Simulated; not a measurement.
Reaction (isomerisation): `CO[Si]F` → `FC1O[SiH2]1`

Isolated molecules relaxed with PBE0-D4/def2-TZVP; ΔE leaves out vibrations. CCSD(T)/CBS adds triple-zeta CCSD(T) − MP2 to the extrapolated MP2 energy (def2 sets, frozen cores). DFT in def2-TZVPP. One conformer a species, not always the lowest.

| level | ΔE (kJ/mol) |
| --- | --- |
| revPBE-D4 | 245.6 |
| PBE | 246.0 |
| BLYP | 271.0 |
| r2SCANh | 250.0 |
| BHLYP | 281.6 |
| LC-ωPBE | 247.7 |
| SCS-MP2/def2-TZVPP | 271.8 |
| SCS-MP2/def2-QZVPP | 272.8 |

(1) What does CCSD(T)/CBS give? (Best estimate.)

Largest T1 diagnostic among the species: 0.015.

## Answers

(1) The program gave: +272.7 kJ/mol. The listed levels differ from it by -27.1, -26.7, -1.7, -22.7, 8.9, -25.0, -0.9, 0.1 kJ/mol.

At CCSD(T), def2-SVP lies −8.8 kJ/mol from the extrapolated value and def2-TZVPP −1.3 kJ/mol. In def2-TZVPP, CCSD(T) changes the Hartree–Fock value by −16.7 kJ/mol (the triples alone add −5.4 kJ/mol) and MP2 changes it by −18.1 kJ/mol.

CCSD(T)/CBS has its own doubt, a few kJ/mol and more with outer-core shells, so smaller differences from it don't rank the levels.

Wall times of runs on species here (7 atoms): revPBE-D4/def2-TZVPP single point (2 runs), 1.2 to 1.8 s each; PBE0-D4/def2-TZVP vibrational analysis (2 runs), 46 to 78 s each. They ran on 2 threads of Arm Neoverse V1 (where recorded). Some hosts were shared, so the times are rough. The program was a development build.
